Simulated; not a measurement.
Cost and result up the ladder for Au(CO)(SMe) (C₂H₃AuOS) (8 atoms). Total charge 0; singlet. Geometry: PBE-D4/def2-SVP.

Cartesian coordinates in Å:
```
Au 1.277 -0.526 -0.539
C 3.027 0.148 -0.988
O 4.060 0.591 -1.242
S -0.784 -1.374 -0.020
C -1.731 0.080 0.599
H -1.270 0.517 1.505
H -2.738 -0.299 0.863
H -1.840 0.861 -0.177
```

The program on 2 threads of AMD EPYC 7R43 on a shared host. Times are rough, and most runs start from the orbitals of an earlier one. CAM-B3LYP-D4/def2-TZVP serves as the yardstick here, not as an exact answer. Differences are given only for rows in sets of like size (and for xTB, whose basis is part of the method), since another set adds its own error. Binding counts from free atoms at the same level (Au doublet, C triplet, O triplet, S triplet, H doublet; other spins of the atoms weren't run), without zero-point energy or a counterpoise term.

In the def2 sets Au takes a core potential; there is no spin–orbit coupling. LC-ωPBE has ω = 0.4 bohr⁻¹. B3LYP takes the VWN-RPA correlation. Correlated methods freeze 8 core orbitals; core or outer-core shells of Au are correlated, in sets that lack core-valence functions.

Correlated methods converge slowly with the basis.

| level | functions | binding energy per atom (eV) | difference from CAM-B3LYP-D4/def2-TZVP (eV) | remarks |
| --- | --- | --- | --- | --- |
| B3LYP-D4/def2-TZVP | 188 | 3.94 | -0.01 | – |
| BHLYP-D4/def2-TZVP | 188 | 3.74 | -0.21 | – |
| B97M-V/def2-TZVP | 188 | 3.97 | 0.02 | – |
| CAM-B3LYP-D4/def2-TZVP | 188 | 3.95 | 0.00 | – |
| PBE0-D4/def2-SVP | 107 | 3.98 | – | – |
| LC-ωPBE/def2-TZVP | 188 | 3.94 | 0.00 | – |
| PBE-D4/def2-SVP | 107 | 4.15 | – | – |
| PBE-D4/def2-TZVP | 188 | 4.14 | 0.20 | – |
| PBE0-D4/def2-TZVP (with forces) | 188 | 3.99 | 0.04 | – |
| HF/def2-TZVP | 188 | 2.67 | -1.27 | – |
| BLYP-D4/def2-TZVP | 188 | 4.00 | 0.05 | – |
| LDA (SPW92)/def2-TZVP | 188 | 4.69 | 0.75 | – |
| r2SCAN0-D4/def2-TZVP | 188 | 3.89 | -0.05 | – |
| CCSD(T)/def2-TZVP | 188 | 3.86 | -0.08 | test for broken spin undecided |

Q: Estimate how long each takes.

A: PBE-D4/def2-SVP 1.7 s; LDA (SPW92)/def2-TZVP 1.9 s; PBE0-D4/def2-SVP 2.6 s; HF/def2-TZVP 2.7 s; PBE-D4/def2-TZVP 3.1 s; BLYP-D4/def2-TZVP 3.3 s; LC-ωPBE/def2-TZVP 4.3 s; B3LYP-D4/def2-TZVP 4.5 s; BHLYP-D4/def2-TZVP 4.8 s; CAM-B3LYP-D4/def2-TZVP 5.5 s; PBE0-D4/def2-TZVP (with forces) 6.5 s; r2SCAN0-D4/def2-TZVP 7.5 s; B97M-V/def2-TZVP 12 s; CCSD(T)/def2-TZVP 3.3 min. On shared hardware such times vary by a factor of up to 3.
